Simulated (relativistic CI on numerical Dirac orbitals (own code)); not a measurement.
# One change at a time: Bh61+

Base calculation: Dirac-Coulomb-Breit CI, KLI orbitals optimised for each configuration, QED by a radiative potential, unscaled Slater integrals.

Configuration list (outside the closed core [Ar] 3d10): 4s²4p⁶4d¹⁰, 4s²4p⁶4d⁹4f, 4s²4p⁵4d¹⁰4f, 4s4p⁶4d¹⁰4f, 4s²4p⁶4d⁹5s, 4s²4p⁶4d⁹5p, 4s²4p⁶4d⁹5d, 4s²4p⁵4d¹⁰5s, 4s²4p⁶4d⁹5f, 4s²4p⁵4d¹⁰5p, 4s²4p⁶4d⁹5g, 4s²4p⁶4d⁹6s, 4s²4p⁵4d¹⁰5d, 4s4p⁶4d¹⁰5s, 4s²4p⁶4d⁹6p, 4s²4p⁵4d¹⁰5f, 4s²4p⁶4d⁹6d, 4p⁶4d¹⁰4f², 4p⁶4d⁹4f³, 4p⁵4d¹⁰4f³, 4p⁶4d⁹4f²5s, 4p⁶4d⁹4f²5p, 4p⁶4d⁹4f²5d. Double excitations out of closed p, d and f shells are left out; levels of such configurations are missing from the list, as are those of other unlisted configurations, and high levels can miss mixing partners. These lack a partner that the ground configuration has and come out too high: 4s²4p⁵4d¹⁰5s, 4s²4p⁶4d⁹5f, 4s²4p⁵4d¹⁰5p, 4s²4p⁶4d⁹5g, 4s²4p⁶4d⁹6s.

Variants: (1) QED terms removed; (2) one mean potential for all configurations. Shifts of the energy above 4s²4p⁶4d¹⁰ ¹S0, in eV, for the lowest level and the first level of each name with at least 55 % of one term (blank where a level changes its place among those of its configuration and J or its character, or is not in the variant):

```csv
Level,Base,Δ(1),Δ(2)
4s²4p⁶4d¹⁰ ¹S0,0.00,0.00,0.00
4s²4p⁶4d⁹4f ³P°0,352.03,+0.19,-0.42
4s²4p⁶4d⁹4f ³P°1,358.47,+0.19,-0.42
4s²4p⁶4d⁹4f ³F°3,370.32,+0.19,-0.42
4s²4p⁶4d⁹4f ³H°6,397.23,+0.08,-0.43
4s²4p⁶4d⁹4f ³F°4,406.12,+0.08,-0.43
4s²4p⁶4d⁹4f ³G°5,409.05,+0.08,-0.43
4s²4p⁶4d⁹4f ³H°4,480.54,-0.03,-0.43
4s²4p⁶4d⁹4f ³G°3,493.27,-0.03,-0.43
4s²4p⁶4d⁹4f ¹P°1,534.26,-0.01,-0.44
4s²4p⁵4d¹⁰4f ³D1,813.64,+1.38,-0.69
4s²4p⁵4d¹⁰4f ³D2,822.96,+1.38,-0.69
4s²4p⁵4d¹⁰4f ³G5,854.76,+1.26,-0.70
4s²4p⁵4d¹⁰4f ³F4,866.00,+1.27,-0.69
4s²4p⁵4d¹⁰4f ¹D2,867.50,+1.27,-0.69
4s²4p⁶4d⁹5s ³D3,1122.82,-2.69,-0.88
4s²4p⁶4d⁹5s ¹D2,1124.93,-2.68,-0.87
4s²4p⁶4d⁹5s ³D1,1242.14,-2.91,-0.73
4s²4p⁶4d⁹5s ³D2,1243.53,-2.91,-0.73
4s²4p⁶4d⁹5p ³F°2,1345.84,-0.92,-0.80
4s²4p⁵4d¹⁰4f ³G3,1477.62,+1.51,-0.71
4s²4p⁶4d⁹5p ³F°4,1500.48,-0.68,-0.75
```

At this charge energies of transitions that change n are usually good to better than 1 %, and those within a shell (Δn = 0) to a few per cent.

Ionisation energy from the two ground configurations alone: base 4215.92 eV. The NIST ASD value (theoretical) is 4216 eV.

LS names give the leading component of a level, which can be under half, so a name can repeat, a term be missing and a line seem to break the LS rules.

Time and hardware: 3 timed runs behind this took 1.9 to 3.9 s of wall time each, on one thread of Arm Neoverse V2. The hosts were shared with other jobs.
